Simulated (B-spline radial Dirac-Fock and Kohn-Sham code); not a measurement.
## Binding energies of Np²²⁺

System: the Np²²⁺ ion, [Xe] 4f14 5d3; nuclear rms radius 5.7436 fm (A = 237).

The computed values come from an atomic code on a B-spline grid: relaxed Dirac-Fock hole states (ΔSCF) with Breit and QED corrections and a finite nucleus. The model has no electron correlation. Energies are counted from the vacuum level.

All terms are in eV, carry their sign (relaxation lowers the binding energy) and add up to the binding energy; ⟨r⟩ is the mean radius of the orbital in the initial state.

```csv
subshell,−ε (Koopmans),relaxation,Gaunt,retardation,QED,binding energy,⟨r⟩ (bohr)
1s,120056.5,-93.95,-552.21,53.51,-266.11,119197.7,0.013
2s,23123.1,-51.92,-67.61,5.28,-44.33,22964.5,0.056
2p1/2,22297.4,-57.75,-113.72,10.77,-3.68,22133.0,0.045
2p3/2,18253.2,-51.54,-71.76,17.15,-5.83,18141.3,0.055
3s,6319.5,-25.30,-13.60,1.08,-10.45,6271.2,0.145
3p1/2,5945.1,-26.86,-22.80,1.78,-1.18,5896.0,0.136
3p3/2,4999.9,-23.56,-13.96,3.51,-1.57,4964.3,0.154
3d3/2,4411.7,-27.16,-10.30,1.03,0.72,4376.0,0.133
3d5/2,4222.4,-26.07,-7.29,1.12,0.25,4190.5,0.139
4s,2031.0,-7.63,-3.33,0.28,-2.80,2017.5,0.313
4p1/2,1860.2,-7.80,-5.56,0.43,-0.25,1847.0,0.312
4p3/2,1607.6,-6.29,-3.15,0.88,-0.37,1598.7,0.346
4d3/2,1334.5,-6.66,-1.90,0.17,0.21,1326.3,0.343
4d5/2,1287.6,-6.22,-1.17,0.20,0.10,1280.5,0.353
4f5/2,929.7,-7.01,-0.16,-0.06,0.20,922.7,0.339
4f7/2,917.4,-6.77,0.17,-0.05,0.15,910.9,0.344
5s,816.6,-1.06,-0.94,0.08,-0.77,813.9,0.632
5p1/2,741.8,-1.05,-1.46,0.11,-0.06,739.3,0.649
5p3/2,672.9,-0.80,-0.83,0.25,-0.09,671.4,0.708
5d,559.1,-0.64,-0.33,0.05,0.04,558.2,0.769
```

For the deepest level, K (1s), the Breit terms make up -0.418 % of the binding energy, QED -0.223 % and orbital relaxation -0.079 %.

Spin-orbit splittings: 2p 3991.7 eV, 3p 931.7 eV, 3d 185.6 eV, 4p 248.3 eV, 4d 45.79 eV, 4f 11.74 eV, 5p 67.98 eV.

Going to the tabulated ground configuration of the next ion removes an electron from O4,5 (5d), computed at 558.2 eV. NIST lists 565 ± 4 eV as the ionisation energy of this species (theoretical), +6.76 eV from the computed value. Where a p, d or f shell is open in either ion the computed value averages over both j values and all terms, while the table refers to the lowest levels; that difference holds spin-orbit splitting (largest in heavy or highly charged ions), term energies where several electrons share open shells, and correlation, and it can reach 10 % or more.
